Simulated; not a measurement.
Consider the cleavage of the B–B bond: `CB(C)BN` + `N=CO` → `NB/N=C/O` + `CBC`.

Program: an electronic-structure code. Geometries: PBE0-D4/def2-TZVP. ΔE: electronic, gas phase. CCSD(T)/CBS adds triple-zeta CCSD(T) − MP2 to the extrapolated MP2 energy (def2 sets, frozen cores). This one scheme is used for every species. DFT in def2-TZVPP. B3LYP here is the variant with VWN-RPA as its local correlation; programs differ in this. Each species was taken in one conformer, which may not be the lowest.

`CB(C)BN`:

Cartesian coordinates in Å:
```
C -0.032 0.338 1.724
B 0.296 -0.037 0.234
C 1.325 -1.193 -0.031
B -0.389 0.829 -1.040
N -1.616 0.556 -1.644
H 0.746 0.060 2.442
H -0.333 1.374 1.893
H -0.913 -0.275 1.979
H 2.301 -0.689 -0.124
H 1.185 -1.741 -0.966
H 1.429 -1.900 0.798
H 0.208 1.779 -1.490
H -1.989 1.102 -2.401
H -2.218 -0.202 -1.372
```

`N=CO`:

Z-matrix (Å, degrees):
```
C
O 1 1.336
N 1 1.258 2 122.1
H 1 1.092 2 110.5 3 -180.0
H 2 0.968 1 106.6 3 -0.0
H 3 1.014 1 111.3 2 180.0
```

`NB/N=C/O`:

```xyz
10

N     0.938    1.353   -1.242
B     0.501    0.129   -0.745
N    -0.295    0.109    0.467
C    -0.685   -1.007    0.903
O    -1.420   -1.140    2.006
H     1.492    1.447   -2.074
H     0.716    2.220   -0.783
H     0.796   -0.880   -1.336
H    -0.483   -1.986    0.456
H    -1.561   -0.244    2.348
```

`CBC`:

Cartesian coordinates in Å:
```
C 0.162 -1.330 0.338
B 0.411 0.208 0.337
C -0.403 1.209 -0.534
H -0.404 -1.536 1.260
H 1.076 -1.923 0.427
H -0.442 -1.701 -0.493
H 1.281 0.645 1.046
H -0.591 2.168 -0.044
H -1.335 0.813 -0.945
H 0.246 1.448 -1.392
```

```tsv
level	ΔE (kcal/mol)	difference from CCSD(T)/CBS
PBE-D4	-21.6	1.1
r2SCAN-D4	-23.7	-1.0
PBE0-D4	-22.4	0.3
B3LYP-D4	-23.7	-1.0
ωB97X-V	-22.8	-0.1
ωB97M-V	-23.9	-1.2
B2PLYP	-24.6	-1.9
PBE	-22.0	0.7
r2SCAN	-23.9	-1.2
PBE0	-22.8	-0.1
B3LYP	-24.3	-1.6
HF/def2-TZVPP	-27.1	-4.4
MP2/def2-TZVPP	-24.6	-1.9
SCS-MP2/def2-TZVPP	-24.3	-1.6
CCSD/def2-TZVPP	-23.0	-0.3
CCSD(T)/def2-TZVPP	-22.9	-0.2
HF/def2-QZVPP	-27.1	-4.4
MP2/def2-QZVPP	-24.5	-1.8
SCS-MP2/def2-QZVPP	-24.2	-1.5
HF/CBS(def2)	-27.1	-4.4
MP2/CBS(def2)	-24.4	-1.7
CCSD/CBS(def2)	-22.8	-0.1
CCSD(T)/CBS	-22.7	0
```

Largest T1 diagnostic among the species: 0.015.

In def2-TZVPP, CCSD(T) changes the Hartree–Fock value by +4.1 kcal/mol (the triples alone add +0.1 kcal/mol) and MP2 changes it by +2.5 kcal/mol. From PBE to PBE0 (25 % exact exchange), in def2-TZVPP and without D4, ΔE moves by −0.7 kcal/mol.

CCSD(T)/CBS has its own doubt, a few kJ/mol and more with outer-core shells, so smaller differences from it don't rank the levels.

Wall-clock times of runs on species here (6 to 14 atoms): PBE-D4/def2-TZVPP single point (4 runs), 0.9 to 3.2 s each on 2 to 4 threads; r2SCAN-D4/def2-TZVPP single point (4 runs), 1.8 to 6.5 s each on 2 to 4 threads; wB97X-V/def2-TZVPP single point (4 runs), 2.7 to 10 s each on 2 to 4 threads; MP2/def2-QZVPP single point (3 runs), 22 to 28 s each on 2 to 4 threads; PBE0-D4/def2-TZVP vibrational analysis (3 runs), 23 s to 2.7 min each on 2 threads; CCSD(T)/def2-QZVPP single point, 9.2 min on 2 threads. They ran on Arm Neoverse V1 or Arm Neoverse V2 (where recorded). Some hosts were shared, so the times are rough. The program was a development build.
